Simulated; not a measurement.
Charge is removed step by step from the 6d (averaged over the sub-levels emptied) level of Cn, starting from [Rn] 5f14 6d10 7s2. All-electron calculation, Dirac Kohn-Sham, PBEsol, spin-unpolarised, spherical densities, finite nucleus; Fermi nuclear charge, rms radius 6.07 fm (estimated from 0.836 A^(1/3) + 0.57 fm). Program: a radial shooting solver on a logarithmic mesh with Libxc functionals.

removed (e)	E - E(0) (eV)	eigenvalue (eV)	E minus straight line (eV)
0	0.000	-8.287	0.000
0.1	0.877	-9.261	-0.458
0.2	1.853	-10.250	-0.818
0.3	2.928	-11.254	-1.079
0.4	4.104	-12.271	-1.238
0.5	5.382	-13.301	-1.295
0.6	6.765	-14.345	-1.249
0.7	8.252	-15.401	-1.097
0.8	9.845	-16.469	-0.839
0.9	11.546	-17.548	-0.474
1	13.355	-18.639	0.000

Removing the whole electron costs 13.355 eV by Delta-SCF, against 8.287 eV from minus the eigenvalue at the starting occupation. Slater's transition state (half an electron removed) gives 13.301 eV. Integrating minus the eigenvalue over the occupation (Janak's theorem) gives 13.355 eV. The mean slope of the eigenvalue, de/dn, is 10.4 eV per electron.

Time and hardware: 11 timed runs behind this took 0.22 to 0.23 s of wall time each (median 0.22 s), on one thread (processor not recorded).
